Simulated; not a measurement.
Lv, 116 electrons, occupied as [Rn] 5f14 6d10 7s1 7p5 (a chosen configuration; the ground configuration is not known). Method: scalar-relativistic Kohn-Sham, PBE, spin-polarised, spherical densities, point nucleus; open shells are filled with parallel spins first (spin-orbit coupling, left out, can overturn this in heavy ions); computed with a radial shooting solver on a logarithmic mesh with Libxc functionals.

Unscreened Slater integrals over Kohn-Sham orbitals (cm^-1). They are taken over the spin-up orbitals.

integral,value
"F0(7p,7p)",68203
"F2(7p,7p)",36920
"F0(7p,7s)",79405
"G1(7p,7s)",36829
"F0(7p,6d)",83743
"F2(7p,6d)",28419
"G1(7p,6d)",11613
"G3(7p,6d)",9563.3
"F0(7p,6p)",86310
"F2(7p,6p)",20871
"G0(7p,6p)",3078.2
"G2(7p,6p)",4334.2
"F0(7s,7s)",103050
"F0(7s,6d)",115940
"G2(7s,6d)",39369
"F0(7s,6p)",123390
"G1(7s,6p)",16480
"F0(6d,6d)",141260
"F2(6d,6d)",76056
"F4(6d,6d)",51581
"F0(6d,6p)",158720
"F2(6d,6p)",80324
"G1(6d,6p)",91729
"G3(6d,6p)",58272
"F0(6p,6p)",187720
"F2(6p,6p)",103090

Derived for the open shells (J is the average intra-shell exchange parameter used in DFT+U). 7p: J = F2/5 = 7384 cm^-1.

Timing: the calculation behind this took 0.36 s of wall time on one thread (processor not recorded).
